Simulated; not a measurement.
The thorium ion Th35+, configuration [Kr] 4d10 4f9.

Method: scalar-relativistic Kohn-Sham, PBE, spin-polarised, spherical densities, finite nucleus; open shells are filled with parallel spins first (spin-orbit coupling, left out, can overturn this in heavy ions); Fermi nuclear charge, rms radius 5.7848 fm; computed with a radial shooting solver on a logarithmic mesh with Libxc functionals.

Energy parts (hartree):
| part | energy |
|---|---|
| total | -25790.1511 |
| kinetic | 30121.5459 |
| electron-nucleus | -62542.1651 |
| Hartree | 7035.7333 |
| exchange-correlation | -405.2652 |

Orbitals (lengths in bohr, moments of r in powers of bohr; r(max) is where P^2 peaks; r(90%) holds 90 % of the orbital's charge):
orbital	occ.	eigenvalue (hartree)	r(90%)	<r^4>	r(max)
1s up	1	-4084.343	0.0261	2.202e-07	0.008453
1s down	1	-4084.344	0.0261	2.202e-07	0.008453
2s up	1	-793.9133	0.0924	0.00003045	0.04995
2s down	1	-793.9040	0.0924	0.00003044	0.04995
2p up	3	-672.1930	0.0897	0.00002710	0.04242
2p down	3	-672.1849	0.0897	0.00002709	0.04242
3s up	1	-231.8983	0.224	0.001065	0.1411
3s down	1	-231.6494	0.224	0.001062	0.1410
3p up	3	-197.8364	0.233	0.001243	0.1432
3p down	3	-197.5748	0.233	0.001239	0.1431
3d up	5	-167.3202	0.219	0.0009520	0.1169
3d down	5	-167.1187	0.219	0.0009475	0.1168
4s up	1	-88.66995	0.460	0.01952	0.3106
4s down	1	-88.30931	0.461	0.01960	0.3107
4p up	3	-77.09323	0.493	0.02548	0.3289
4p down	3	-76.75720	0.493	0.02561	0.3291
4d up	5	-65.29981	0.513	0.02923	0.3288
4d down	5	-64.96654	0.514	0.02945	0.3290
4f up	7	-53.15495	0.504	0.02652	0.2796
4f down	2	-52.77034	0.506	0.02692	0.2802

The highest occupied level is 4f down at -1436.0 eV. The spin density at the nucleus is -77.7 e/bohr^3 (1s 0.2, 2s -16.5, 3s -156.6, 4s 95.2). Summed over all electrons, <r^2> = 4.074 bohr^2, which gives a Langevin (diamagnetic) susceptibility term of -3.23 x 10^-6 cm^3/mol. For comparison, the ionisation energy in NIST's Atomic Spectra Database is 1460 eV (theoretical). In exact Kohn-Sham theory the highest level is minus the ionisation energy, but local and semilocal functionals leave it too shallow, through self-interaction and a potential that decays too fast; potentials with the right tail come closer. Spin moment in Bohr magnetons: 5. The electron density at the nucleus is 5.719e+06 e/bohr^3 (large components only).

The calculation behind this took 0.22 s of wall time on one thread (processor not recorded).
